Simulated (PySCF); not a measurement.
Ga(F)(Cl)2(OH2) (Cl2FGaH2O), SMILES O.[F][Ga]([Cl])[Cl] (of its parts, which are bonded in the computed structure), neutral, multiplicity 1.

Geometry optimised at B3LYP-D3(BJ)/def2-SVP. The structure was generated by enumeration; whether it is a known compound was not checked.

Method: TDDFT-PBE0/def2-SVPD in PySCF.

Vertical excitations. Gas-phase values at a fixed geometry.

```csv
state,energy (eV),λ (nm),f,main pairs
S1,6.41,193,0.024,HOMO→LUMO 94 %
S2,6.53,190,0.003,HOMO−1→LUMO 94 %
S3,6.75,184,0.048,HOMO−2→LUMO 94 %
S4,6.85,181,0.064,HOMO−3→LUMO 94 %
S5,7.55,164,0.001,HOMO→LUMO+1 86 %
S6,7.68,161,0.042,"HOMO−1→LUMO+1 50 %, HOMO−4→LUMO 39 %"
S7,7.86,158,0.003,HOMO−2→LUMO+1 88 %
S8,7.98,155,0.157,"HOMO−4→LUMO 45 %, HOMO−1→LUMO+1 36 %"
S9,8.02,155,0.016,HOMO−3→LUMO+1 86 %
S10,8.19,151,0.068,HOMO−5→LUMO 92 %
T1,6.05,205,0,HOMO→LUMO 87 %
T2,6.20,200,0,HOMO−1→LUMO 86 %
T3,6.36,195,0,HOMO−2→LUMO 87 %
T4,6.46,192,0,HOMO−3→LUMO 89 %
```
Triplets are in the Tamm–Dancoff approximation, which puts them higher than full response would, so one can lie above its singlet here.
